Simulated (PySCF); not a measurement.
# Telling isomers of C4H4F4O2 apart by NMR

[PySCF 2.14.0 with density-fitted response routines: shielding tensors at PBE0/pcSseg-1 (GIAO); geometry: GFN2-xTB; averaged over atoms made equivalent by symmetry, fast rotation or ring inversion; one conformer; non-relativistic; isolated molecule]

Scale: 1H, 13C vs TMS (reference shieldings calculated alike). Splittings of carbon signals by F and P are missing where no couplings were computed. Where no couplings were computed, multiplicities follow the n + 1 count of equivalent neighbours, and m marks all less simple cases (inequivalent or close neighbours, rings, F or P nearby). Shifts are as computed. Against solution values, carbons near 30 ppm lie about +3 ppm off and those near 130 ppm about +5 ppm. Of 1309 compounds with measured shifts, 239 miss one by over three times the rms of a fit or turn the order of signals round; such compounds aren't used in these exercises.

(1) Tabulate the signals of `CO/C(=C\F)OC(F)(F)F`, `F[C@@H]1C[C@H](F)OC(F)(F)O1`, `C=CO[C@H](F)OC(F)(F)F` and their relative energies.

(2) What is the quickest way to tell F[C@@H]1C[C@H](F)OC(F)(F)O1 from C=CO[C@H](F)OC(F)(F)F?

(3) What is the quickest way to tell CO/C(=C\F)OC(F)(F)F from F[C@@H]1C[C@H](F)OC(F)(F)O1?

(4) What is the quickest way to tell CO/C(=C\F)OC(F)(F)F from C=CO[C@H](F)OC(F)(F)F?

Results:

(1) 
```tsv
SMILES	carbon types	δC	δH	E rel. (kcal/mol)
CO/C(=C\F)OC(F)(F)F	2×C 1×CH 1×CH3	158.9, 131.3, 129.0, 59.3	7.09 (m, 1H), 4.29 (s, 3H)	35.3
F[C@@H]1C[C@H](F)OC(F)(F)O1	1×C 2×CH 1×CH2	128.8, 108.3, 40.5	6.24 (m, 2H), 2.62 (m, 1H), 2.37 (m, 1H)	0.0
C=CO[C@H](F)OC(F)(F)F	1×C 2×CH 1×CH2	152.1, 128.9, 119.2, 103.5	6.51 (m, 1H), 6.41 (m, 1H), 5.27 (m, 1H), 4.90 (m, 1H)	17.8
```

Energies are electronic energies at PBE0/pcSseg-1 on these geometries, without zero-point or thermal terms, each for the one conformer computed, which needn't be the lowest.

(2) Count the carbon signals: 3 against 4. The first has an sp3 CH2 in a ring at 40.5 ppm, the second a β carbon of an enol-ether or enamine type C=C (CH2) at 103.5 ppm. Their most deshielded carbons lie at 128.8 and 152.1 ppm.

(3) Count the carbon signals: 4 against 3. The first has a methyl carbon bonded to O (CH3) at 59.3 ppm, the second an sp3 CH2 in a ring at 40.5 ppm. Their most deshielded carbons lie at 158.9 and 128.8 ppm. In the proton spectra the most deshielded non-exchanging signals are 7.09 (m, 1H) and 6.24 (m, 2H).

(4) Both give the same number of carbon signals, but DEPT or the intensities differ. The first has a methyl carbon bonded to O (CH3) at 59.3 ppm, the second a β carbon of an enol-ether or enamine type C=C (CH2) at 103.5 ppm. Their most deshielded carbons lie at 158.9 and 152.1 ppm. In the proton spectra the most deshielded non-exchanging signals are 7.09 (m, 1H) and 6.51 (m, 1H).

Cost: 3 timed runs behind this (PBE0/pcSseg-1 NMR shielding; inputs of 14 atoms) took 48 to 59 s of wall time each, on one thread of Arm Neoverse N1. The hosts were shared with other jobs.
